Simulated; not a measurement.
Relaxation of CrH2 (multiplicity 5). Method: PBE/def2-TZVP, unrestricted.

Input:
```yaml
crystal:
  periodic: [false, false, false]
  atoms:
    - { symbol: Cr, position_ang: [-0.0236, 0.0103, -0.2747] }
    - { symbol: H, position_ang: [1.6377, 0.0503, 0.1052] }
    - { symbol: H, position_ang: [-1.614, -0.0605, 0.1695] }
basis:
  gaussian: { orbitals: def2-TZVP }
hamiltonian:
  xc: pbe
magnetization:
  spin_polarized: true
  initial_magnetization: 4
relax:
  f_tol: 0.004
  max_steps: 150
  escape_saddle: false
```

Output:

```
[...]
integrals: 0.01 GiB planned
517 factors; their error is unknown
mean field: 0.14 GiB planned
mean field evaluation 1: about -28434.5654 eV, gradient 5.7e1 eV
mean field evaluation 2: about -28297.7995 eV, gradient 1.5e2 eV
mean field evaluation 4: about -28444.6663 eV, gradient 8.9e0 eV
mean field evaluation 8: about -28445.1924 eV, gradient 1.1e0 eV
mean field evaluation 16: about -28445.1862 eV, gradient 7.6e-4 eV
mean field evaluation 32: about -28444.1679 eV, gradient 1.4e0 eV
mean field evaluation 64: about -28444.7205 eV, gradient 4.8e-1 eV
mean field evaluation 96: about -28445.0928 eV, gradient 7.6e-1 eV
mean field -28445.18621909 eV, -1045.3413127119 hartree, gradient 3.2e-6 eV, S^2 6.249718; 11 other end points of the search recorded, 0 dependent functions left out
the calculation of the forces begins
reference -28445.18627031 eV, -1045.3413145940 hartree; 15, 11 occupied and 42, 46 virtual orbitals, 517 factors
relax step   1: F+E_penalty+E_count = -28445.18621909 eV  Δ(F+E_penalty+E_count) = +0.000e0 eV  max|allowed force component| = 1.614e0 eV/Å  Δτ_max = 0.0000 Å  (409 SCF iters, accepted)
these checks for a lower state are left out or cut short: starts, cluster_reference, orbital_swaps, neighbouring_geometries, increment
integrals: 0.01 GiB planned
517 factors; their error is unknown
mean field: 0.14 GiB planned
mean field evaluation 128: about -28445.5068 eV, gradient 1.1e-5 eV
mean field -28445.50679800 eV, -1045.3530937694 hartree, gradient 1.1e-5 eV, S^2 6.173609; 0 other end points of the search recorded, 0 dependent functions left out
the calculation of the forces begins
reference -28445.50684698 eV, -1045.3530955693 hartree; 15, 11 occupied and 42, 46 virtual orbitals, 517 factors
relax step   2: F+E_penalty+E_count = -28445.50679800 eV  Δ(F+E_penalty+E_count) = -3.206e-1 eV  max|allowed force component| = 7.734e-1 eV/Å  Δτ_max = 0.1949 Å  (39 SCF iters, accepted)
these checks for a lower state are left out or cut short: starts, cluster_reference, orbital_swaps, neighbouring_geometries, increment
integrals: 0.01 GiB planned
517 factors; their error is unknown
mean field: 0.14 GiB planned
mean field -28445.64389723 eV, -1045.3581320731 hartree, gradient 1.1e-5 eV, S^2 6.127674; 0 other end points of the search recorded, 0 dependent functions left out
the calculation of the forces begins
reference -28445.64394540 eV, -1045.3581338433 hartree; 15, 11 occupied and 42, 46 virtual orbitals, 517 factors
relax step   3: F+E_penalty+E_count = -28445.64389723 eV  Δ(F+E_penalty+E_count) = -1.371e-1 eV  max|allowed force component| = 6.903e-1 eV/Å  Δτ_max = 0.1789 Å  (38 SCF iters, accepted)
these checks for a lower state are left out or cut short: starts, cluster_reference, orbital_swaps, neighbouring_geometries, increment
integrals: 0.01 GiB planned
517 factors; their error is unknown
mean field: 0.14 GiB planned
mean field -28445.68541168 eV, -1045.3596577011 hartree, gradient 1.9e-5 eV, S^2 6.109995; 0 other end points of the search recorded, 0 dependent functions left out
the calculation of the forces begins
reference -28445.68546012 eV, -1045.3596594812 hartree; 15, 11 occupied and 42, 46 virtual orbitals, 517 factors
relax step   4: F+E_penalty+E_count = -28445.68541168 eV  Δ(F+E_penalty+E_count) = -4.151e-2 eV  max|allowed force component| = 4.158e-1 eV/Å  Δτ_max = 0.0575 Å  (34 SCF iters, accepted)
these checks for a lower state are left out or cut short: starts, cluster_reference, orbital_swaps, neighbouring_geometries, increment
integrals: 0.01 GiB planned
517 factors; their error is unknown
mean field: 0.14 GiB planned
mean field -28445.69808418 eV, -1045.3601234070 hartree, gradient 1.1e-5 eV, S^2 6.099033; 0 other end points of the search recorded, 0 dependent functions left out
the calculation of the forces begins
reference -28445.69813300 eV, -1045.3601252010 hartree; 15, 11 occupied and 42, 46 virtual orbitals, 517 factors
relax step   5: F+E_penalty+E_count = -28445.69808418 eV  Δ(F+E_penalty+E_count) = -1.267e-2 eV  max|allowed force component| = 2.386e-2 eV/Å  Δτ_max = 0.0241 Å  (33 SCF iters, accepted)
these checks for a lower state are left out or cut short: starts, cluster_reference, orbital_swaps, neighbouring_geometries, increment
integrals: 0.01 GiB planned
517 factors; their error is unknown
mean field: 0.14 GiB planned
mean field evaluation 160: about -28445.6983 eV, gradient 2.2e-5 eV
mean field -28445.69831732 eV, -1045.3601319748 hartree, gradient 2.2e-5 eV, S^2 6.097999; 0 other end points of the search recorded, 0 dependent functions left out
the calculation of the forces begins
reference -28445.69836612 eV, -1045.3601337682 hartree; 15, 11 occupied and 42, 46 virtual orbitals, 517 factors
relax step   6: F+E_penalty+E_count = -28445.69831732 eV  Δ(F+E_penalty+E_count) = -2.331e-4 eV  max|allowed force component| = 7.063e-3 eV/Å  Δτ_max = 0.0069 Å  (27 SCF iters, accepted)
these checks for a lower state are left out or cut short: starts, cluster_reference, orbital_swaps, neighbouring_geometries, increment
integrals: 0.01 GiB planned
517 factors; their error is unknown
mean field: 0.14 GiB planned
mean field -28445.69834401 eV, -1045.3601329556 hartree, gradient 1.3e-5 eV, S^2 6.097711; 0 other end points of the search recorded, 0 dependent functions left out
the calculation of the forces begins
reference -28445.69839280 eV, -1045.3601347484 hartree; 15, 11 occupied and 42, 46 virtual orbitals, 517 factors
relax step   7: F+E_penalty+E_count = -28445.69834401 eV  Δ(F+E_penalty+E_count) = -2.669e-5 eV  max|allowed force component| = 2.834e-3 eV/Å  Δτ_max = 0.0031 Å  (26 SCF iters, accepted)
integrals: 0.01 GiB planned
517 factors; their error is unknown
mean field: 0.14 GiB planned
mean field evaluation 192: about -28443.5881 eV, gradient 1.4e0 eV
mean field evaluation 224: about -28443.7138 eV, gradient 7.4e-1 eV
mean field evaluation 256: about -28444.0474 eV, gradient 1.7e-1 eV
mean field -28445.69834401 eV, -1045.3601329556 hartree, gradient 1.5e-5 eV, S^2 6.097711; 8 other end points of the search recorded, 0 dependent functions left out
the calculation of the forces begins
reference -28445.69839280 eV, -1045.3601347484 hartree; 15, 11 occupied and 42, 46 virtual orbitals, 517 factors
Total energy: -28445.69839280 eV, -1045.3601347484 hartree
Atom 0 at    -0.015391     0.024928    -0.631463 Å, force     0.000081    -0.000111     0.002834 eV/Å
Atom 1 at     1.341051     0.033195     0.284962 Å, force    -0.001646     0.000001    -0.001384 eV/Å
Atom 2 at    -1.325560    -0.058023     0.346501 Å, force     0.001565     0.000110    -0.001450 eV/Å
Dipole moment:    -0.015308     0.024707    -0.626688 e Å
```

Vibrations at the relaxed geometry, end of the output:

```
the calculation of the forces begins
reference -28445.69837895 eV, -1045.3601342396 hartree; 15, 11 occupied and 42, 46 virtual orbitals, 517 factors
these checks for a lower state are left out or cut short: stability, starts, cluster_reference, orbital_swaps, neighbouring_geometries, increment
integrals: 0.01 GiB planned
517 factors; their error is unknown
mean field: 0.14 GiB planned
mean field -28445.69833599 eV, -1045.3601326609 hartree, gradient 1.1e-6 eV, S^2 6.097455; 0 other end points of the search recorded, 0 dependent functions left out
the calculation of the forces begins
reference -28445.69838479 eV, -1045.3601344540 hartree; 15, 11 occupied and 42, 46 virtual orbitals, 517 factors
Total energy: -28445.69839281 eV, -1045.3601347489 hartree
Atom 0 at    -0.015392     0.024928    -0.631463 Å, force     0.000069    -0.000112     0.002834 eV/Å
Atom 1 at     1.341052     0.033195     0.284962 Å, force    -0.001640     0.000001    -0.001380 eV/Å
Atom 2 at    -1.325560    -0.058023     0.346501 Å, force     0.001571     0.000111    -0.001454 eV/Å
Dipole moment:    -0.015308     0.024707    -0.626688 e Å
Vibrations: 590.93 1669.79 1676.54 cm⁻¹, zero-point energy 0.244080 eV
```

Outcome: the intended bonds are there, in a shape that is bent, 109°; minimum. No other multiplicity that converged ends lower. <S²> = 6.10. Bonds are judged by distance (1.2 times the sum of covalent radii, 1.32 for bridging hydrogen, 1.5 where pieces are held stiffly; atoms across a flat four-ring of two O, N, S or halogen bridges, and doubly bridged s-block atoms, are not joined).
